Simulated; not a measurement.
Reactions of C₂H₃ClO, SMILES `CC(=O)Cl`.

Program: an electronic-structure code. Geometries: PBE0-D4/def2-TZVP. ΔE: electronic, gas phase. CBS: MP2 limit from def2 TZ/QZ plus the TZ coupled-cluster correction, frozen cores. This one scheme is used for every species, atoms too. DFT in def2-TZVPP. Open shells (•) are unrestricted, without spin–orbit coupling. Spin–orbit coupling would lower the free atoms: a little for C, Cl, O. Bonds to Se are less sure, by a few kJ/mol each and by 10 to 20 or more in all where they break to atoms, as the def2 sets lack core-valence functions. Scalar relativity is left out up to krypton. One conformer a species, not always the lowest.

```csv
reaction,r2SCAN-D4 (kJ/mol),MP2/CBS(def2) (kJ/mol),CCSD/CBS(def2) (kJ/mol),CCSD(T)/CBS(def2) (kJ/mol)
`CC(=O)Cl` + `C=C` → `C=CC(=O)Cl` + CH₄,-21,-18,-12,-15
`CC(=O)Cl` + `FC(F)F` → `O=C(Cl)C(F)(F)F` + CH₄,35,44,44,41
`CC(=O)Cl` → 2 C• + Cl• + 3 H• + O•,2824,2875,2733,2791
`CC(=O)Cl` + `C[SeH]` → `C[Se]C(C)=O` + HCl,-8,-14,-10,-12
`CC(=O)Cl` + `C#CN` → `C#CNC(C)=O` + HCl,-25,-30,-34,-31
`CC(=O)Cl` → `C[C]=O`• + Cl•,366,389,349,363
`CC(=O)Cl` → `ClC1CO1`,158,151,149,152
```

Largest T1 diagnostic: 0.019, for `C[C]=O`•.

Wall-clock times of runs on species here: PBE0-D4/def2-TZVP vibrational analysis (11 runs), 1.5 to 96 s each. They ran on 2 to 4 threads of various AMD EPYC and Arm Neoverse processors (where recorded), plus one NVIDIA H100 GPU for one of the runs. Some shared hosts and GPUs; development build.
